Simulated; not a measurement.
Reactions of `CC(C)[O][AlH][O]C(C)C`.

Computed with an electronic-structure code on PBE0-D4/def2-TZVP structures; ΔE is electronic, products minus reactants. CCSD(T)/CBS is the MP2 limit (def2-TZVPP, def2-QZVPP) plus CCSD(T) − MP2 in def2-TZVPP, frozen cores. This one scheme is used for every species, atoms too. For atomizations the MP2-based limit and the directly extrapolated one differ by several kJ/mol either way, and by 10 to 25 for some Ge, Se and Sn compounds, so smaller differences from it don't rank the levels. Functionals use def2-TZVPP. Open shells (•) are unrestricted, without spin–orbit coupling. Spin–orbit coupling would lower the free atoms: a little for Al, C, O. def2 core potentials past Kr. For In, Sn outer-core shells are correlated without core-valence functions, so the limit isn't a true one: a few kJ/mol of doubt a bond, and 10 to 20 or more in all where bonds break to atoms. One conformer a species, not always the lowest.

```csv
reaction,CCSD(T)/CBS(def2) (eV)
`CC(C)[O][AlH][O]C(C)C` + CH₄ → `CC(C)[O][AlH2]` + `COC(C)C`,2.45
`CC(C)[O][AlH][O]C(C)C` → Al• + 6 C• + 15 H• + 2 O•,98.52
`CC(C)[O][AlH][O]C(C)C` + `F[Si]Cl` → `CC(C)[O][AlH][Cl]` + `CC(C)O[Si]F`,-0.58
`CC(C)[O][AlH][O]C(C)C` + `[F][SnH3]` → `CC(C)[O][AlH2]` + `CC(C)[O][SnH2][F]`,1.10
`CC(C)[O][AlH][O]C(C)C` + `FBS` → `CC(C)[O][AlH][F]` + `CC(C)OBS`,-0.58
`CC(C)[O][AlH][O]C(C)C` + `CN[SiH2]OC` → `C[O][Al]([O]C(C)C)[O]C(C)C` + `CN[SiH3]`,-0.15
`CC(C)[O][AlH][O]C(C)C` → `CC(C)[O][AlH2]` + `CC(C)=O`,?
`CC(C)[O][AlH][O]C(C)C` + `C[O][In]([F])[SH]` → `CC(C)[O][AlH][F]` + `C[O][In]([SH])[O]C(C)C`,?
`CC(C)[O][AlH][O]C(C)C` + `[Cl][Sn][Cl]` → `CC(C)[O][AlH][Cl]` + `CC(C)[O][Sn][Cl]`,?
```

(1) Fill in the missing values. (Estimate.)

Largest T1 diagnostic: 0.018, for Al•.

Answers

(1) Computed: `CC(C)[O][AlH][O]C(C)C` → `CC(C)[O][AlH2]` + `CC(C)=O`: +2.22 eV; `CC(C)[O][AlH][O]C(C)C` + `C[O][In]([F])[SH]` → `CC(C)[O][AlH][F]` + `C[O][In]([SH])[O]C(C)C`: -0.30 eV; `CC(C)[O][AlH][O]C(C)C` + `[Cl][Sn][Cl]` → `CC(C)[O][AlH][Cl]` + `CC(C)[O][Sn][Cl]`: +0.23 eV.

Wall times of runs on species here (3 to 28 atoms): PBE0-D4/def2-TZVPP single point (20 runs), 0.25 to 25 s each on 2 to 6 threads, plus one NVIDIA H100 GPU for 8 of the runs; PBE0-D4/def2-TZVP vibrational analysis (12 runs), 1.7 s to 4.1 min each on 2 to 4 threads, plus one NVIDIA H100 GPU for 2 of the runs. They ran on various AMD EPYC, Arm Neoverse and Intel Xeon processors (where recorded). Some hosts and some GPUs were shared, and the program was a development build.
